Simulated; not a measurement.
Values are calculated unless marked as measured or tabulated.
Q: Pa5+, configuration [Rn]. Level of theory: scalar-relativistic Kohn-Sham, BLYP, spin-polarised, spherical densities, point nucleus (a radial shooting solver on a logarithmic mesh with Libxc functionals). Some entries of the table are withheld. Estimate them.

orbital  occ.  eigenvalue (eV)  <r^2> (bohr^2)
1s          2        -113119.4       0.0002694
2s          2        -21107.16        0.004033
2p          6        -17598.53        0.003591
3s          2        -5350.417         0.02584
3p          6        -4374.265         0.02763
3d         10        -3515.907         0.02299
4s          2        -1394.518          0.1197
4p          6        -1075.659             (1)
4d         10        -750.8249          0.1526
4f         14        -404.7877          0.1537
5s          2        -350.0450             (2)
5p          6        -251.8814          0.6568
5d         10        -147.3183          0.9131
6s          2         -95.6934             (3)
6p          6         -69.7585           3.280

A: 
(1) 4p <r^2> (bohr^2): 0.1395
(2) 5s <r^2> (bohr^2): 0.5174
(3) 6s <r^2> (bohr^2): 2.340

The calculation behind this needed 0.43 s of wall time on one thread (processor not recorded).
